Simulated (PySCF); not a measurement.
How exact exchange moves a shielding

Molecule: SMILES O[SiH](O)[GeH3], GeH$_{6}$O$_{2}$Si.

Structure with atom numbers: `[OH:1][SiH:2]([OH:3])[GeH3:4]`. Hydrogens are named by the atom that carries them.

GIAO shieldings (ppm, equivalent atoms averaged) in PySCF on the PBE0-D3(BJ)/def2-SVP geometry, basis pcSseg-2, gas phase, non-relativistic:

```csv
functional,exact exchange (%),σ(O1/O3),σ(Si2),σ(Ge4)
BLYP,0,254.9,315.2,1614.1
BP86,0,257.8,323.0,1635.1
PBE,0,257.1,323.2,1647.4
PBE0,25,268.6,342.2,1691.1
mPW1PW91,25,268.8,341.8,1682.1
BHandHLYP,50,274.9,352.9,1705.4
HF,100,289.8,395.0,1791.3
```

Problem. Fit each shielding as a line in the percentage of exact exchange.

Solution. σ(O1/O3) = 257.9 + 0.33 x (rms 1.9 ppm); σ(Si2) = 321.0 + 0.73 x (rms 3.4 ppm); σ(Ge4) = 1636.3 + 1.56 x (rms 11.9 ppm). The functionals also differ in their semilocal parts, which the line can't hold; Hartree–Fock has no correlation at all.

Problem. What does the line predict for B3LYP (20 %), and what does the run give?

Solution. σ(O1/O3): 264.5 predicted, 264.1 computed; σ(Si2): 335.6 predicted, 330.2 computed; σ(Ge4): 1667.5 predicted, 1651.4 computed ppm.

Timing: 8 timed runs behind this (inputs of 10 atoms) took 20 to 37 s of wall time each (median 31 s), on one thread of Arm Neoverse V2. Among them: HF/pcSseg-2 NMR shielding, 20 s; PBE/pcSseg-2 NMR shielding, 37 s. The times give a sense of scale, and aren't a controlled comparison. The hosts were shared, so the times are rough.
